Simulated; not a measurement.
Species: H3GeO2, charge 0, doublet. H3GeO2 (SMILES [O][GeH2][OH], doublet).
B3LYP-D3(BJ)/def2-TZVP minimum from the program:
```xyz
6

Ge     0.3142    -0.0358     0.0044
O     -0.4056     1.5094     0.5771
O     -0.9258    -1.1556    -0.6087
H      0.9944    -0.5690     1.2802
H      1.2246     0.2286    -1.1960
H     -1.6218    -1.3456     0.0292
```
Charge 0, spin multiplicity 2.

Total energies in aug-cc-pVDZ, 19 correlated electrons, 16 frozen orbitals. Radicals and triplets start from unrestricted determinants; spin-orbit coupling is neglected. Correlated methods leave the cores frozen (noble-gas shells, and filled d and f shells in the p block). No relativity.

```tsv
method	program	energy (Eh)	minus CCSDT(Q) (mEh)
HF	unnamed code	-2226.82160	507.04
MP2	unnamed code	-2227.28117	47.47
CCSD	unnamed code	-2227.31256	16.08
CCSD(T)	unnamed code	-2227.32627	2.38
CCSDT(Q)	unnamed code	-2227.32864	0.00
```

Rough core times of the program's runs on a shared machine: CCSD(T) 4 min, CCSDT(Q) 4 h.
